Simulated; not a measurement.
Values are calculated unless marked as measured or tabulated.
Isoelectronic series with 6 electrons, each ion in its NIST ground configuration. Level of theory: Dirac Kohn-Sham, BLYP, spin-unpolarised, spherical densities, finite nucleus; open shells fill j = l - 1/2 first; Fermi nuclear charge, rms radius of each element as measured or else 0.836 A^(1/3) + 0.57 fm (a radial shooting solver on a logarithmic mesh with Libxc functionals). Total energies (hartree) and orbital eigenvalues (eV):

| ion | configuration | E (hartree) | 2p1/2 | 2s1/2 | 1s1/2 |
|---|---|---|---|---|---|
| Bk91+ | [He] 2s2 2p2 | -16318.0048 | -35413.29 | -35873.36 | -143788.2 |
| Cf92+ | [He] 2s2 2p2 | -16734.9728 | -36367.25 | -36834.06 | -147419.4 |
| Es93+ | [He] 2s2 2p2 | -17160.8897 | -37343.20 | -37816.77 | -151125.1 |
| Fm94+ | [He] 2s2 2p2 | -17595.6198 | -38341.81 | -38821.34 | -154903.3 |
| Md95+ | [He] 2s2 2p2 | -18039.9242 | -39363.99 | -39849.52 | -158761.1 |
| No96+ | [He] 2s2 2p2 | -18493.8658 | -40410.54 | -40901.56 | -162698.3 |
| Lr97+ | [He] 2s2 2p2 | -18957.2554 | -41482.23 | -41977.21 | -166711.9 |
| Rf98+ | [He] 2s2 2p2 | -19431.3667 | -42580.26 | -43079.35 | -170814.5 |
| Db99+ | [He] 2s2 2p2 | -19916.0912 | -43705.56 | -44207.89 | -175003.8 |
| Sg100+ | [He] 2s2 2p2 | -20411.7940 | -44859.22 | -45363.79 | -179282.4 |
| Bh101+ | [He] 2s2 2p2 | -20918.8614 | -46042.42 | -46548.03 | -183653.2 |
| Hs102+ | [He] 2s2 2p2 | -21437.9674 | -47256.52 | -47762.26 | -188122.1 |
| Mt103+ | [He] 2s2 2p2 | -21968.0357 | -48502.33 | -49004.19 | -192676.2 |
| Ds104+ | [He] 2s2 2p2 | -22511.0577 | -49781.82 | -50278.42 | -197335.1 |

Timing: 14 timed runs behind this needed 0.03 to 0.04 s of wall time each (median 0.03 s), on one thread (processor not recorded).
